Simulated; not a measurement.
Spin states of WH, started linear. Each multiplicity (6, 8) was relaxed separately, from its own PBE0/def2-TZVP with def2 ECPs geometry; that of the sextet:

```xyz
2

W      0.0006     0.0004    -0.8563
H     -0.0006    -0.0004     0.8563
```

Charge 0. Energies are electronic, without zero-point terms. Runs at multiplicity 2, 4 are not shown (unconverged, doubtful or too high), so this orders the listed states alone. The multiplicity alone is fixed; the spatial state is the one that the search reached.

Results with CCSD(T)/def2-TZVP with def2 ECPs (unrestricted):

| state | ΔE (kcal/mol) | <S²> of the reference | point group | bonding | Hessian |
|---|---|---|---|---|---|
| sextet | 0.0 | 8.79 | C∞v | same bonds | minimum |
| octet | 62.6 | 15.76 | C∞v | separated W + H (closest contact W···H 5.2 Å) | shallow minimum of a very loose contact (lowest mode 33 cm⁻¹) |

- sextet: Distances (Å): W1–H2 1.723.
- octet: Shortest distance (Å): W1···H2 5.17.

Frozen orbitals beyond the core potentials: 0. Spin–orbit coupling is left out, which matters for heavy atoms.
octet: Which piece holds the spin is not read from the run.
octet: Distances between the pieces and their soft modes are only loosely converged.
